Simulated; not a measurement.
BH6P (SMILES B.P) moved off its minimum; all values from the program, cores frozen in correlated methods.
(charge 0, multiplicity 1)
```xyz
8

B      0.44903     1.07989     0.71334
H      1.59414     0.75996     0.97244
H      0.30427     1.97928    -0.02392
H     -0.27623     1.05957     1.70263
P     -0.17806    -0.43613    -0.30611
H      0.46064    -0.72775    -1.52080
H     -1.50945    -0.41110    -0.78832
H     -0.16090    -1.68464     0.32898
```

Forces at MP2/cc-pV(T+d)Z (eV/Å):

| atom | Fx | Fy | Fz |
|---|---|---|---|
| B1 | 0.046 | -0.822 | 0.896 |
| H2 | -0.226 | 0.155 | -0.132 |
| H3 | -0.030 | 0.614 | -0.362 |
| H4 | 0.227 | 0.072 | -0.444 |
| P5 | -0.429 | -0.009 | -0.256 |
| H6 | 0.055 | -0.044 | 0.176 |
| H7 | 0.339 | -0.011 | 0.241 |
| H8 | 0.018 | 0.047 | -0.119 |

Give the forces (eV/Å), the total energy and the dipole at CCSD(T)/cc-pV(T+d)Z.


```csv
atom,Fx,Fy,Fz
B1,0.059,-0.774,0.900
H2,-0.127,0.139,-0.101
H3,-0.037,0.689,-0.408
H4,0.171,0.080,-0.351
P5,-0.411,0.011,-0.237
H6,0.101,-0.072,0.074
H7,0.228,-0.016,0.195
H8,0.017,-0.056,-0.071
```
Energy -369.2696 hartree, dipole 4.12 D.
